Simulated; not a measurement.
W(CNMe)(CO)5 (C₇H₃NO₅W). Charge 0, multiplicity 1. Geometry r2SCAN-D4/def2-SVP; atoms count from 1.

```xyz
17

W    -1.0522    0.3938    0.3948
C     0.8274   -0.3103   -0.3101
N     1.8677   -0.6997   -0.7005
C     3.1101   -1.1643   -1.1671
H     3.8215   -1.2527   -0.3313
H     3.5232   -0.4647   -1.9103
H     2.9941   -2.1526   -1.6384
C    -2.8665    1.0739    1.0748
O    -3.8855    1.4558    1.4567
C    -0.1389    2.1192    1.0792
O     0.3691    3.0798    1.4605
C    -1.9498   -1.3377   -0.2948
O    -2.4502   -2.3014   -0.6784
C    -0.6995   -0.5160    2.2189
O    -0.5038   -1.0222    3.2347
C    -1.3893    1.2977   -1.4350
O    -1.5776    1.8012   -2.4536
```

In the def2 sets W takes a core potential; there is no spin–orbit coupling.

Q: Estimate the Mulliken populations from the PBE0/def2-TZVP orbitals of the program.

A: 
```tsv
atom	charge (e)	d electrons
W1	0.17	4.74
C2	-0.22	–
N3	0.01	–
C4	-0.28	–
H5	0.17	–
H6	0.17	–
H7	0.17	–
C8	0.13	–
O9	-0.11	–
C10	0.05	–
O11	-0.10	–
C12	0.05	–
O13	-0.10	–
C14	0.05	–
O15	-0.10	–
C16	0.05	–
O17	-0.10	–
```
Mulliken values and Mayer orders depend strongly on the basis.

Q: And the Mayer bond orders between bonded heavy atoms (over 0.3)?

A: W1–C2 0.69 (2.13 Å); W1–C8 1.07 (2.05 Å); W1–C10 0.95 (2.07 Å); W1–C12 0.95 (2.07 Å); W1–C14 0.95 (2.07 Å); W1–C16 0.95 (2.07 Å); C2–N3 2.46 (1.18 Å); N3–C4 0.93 (1.41 Å); C8–O9 2.27 (1.15 Å); C10–O11 2.27 (1.15 Å); C12–O13 2.27 (1.15 Å); C14–O15 2.27 (1.15 Å); C16–O17 2.27 (1.15 Å).
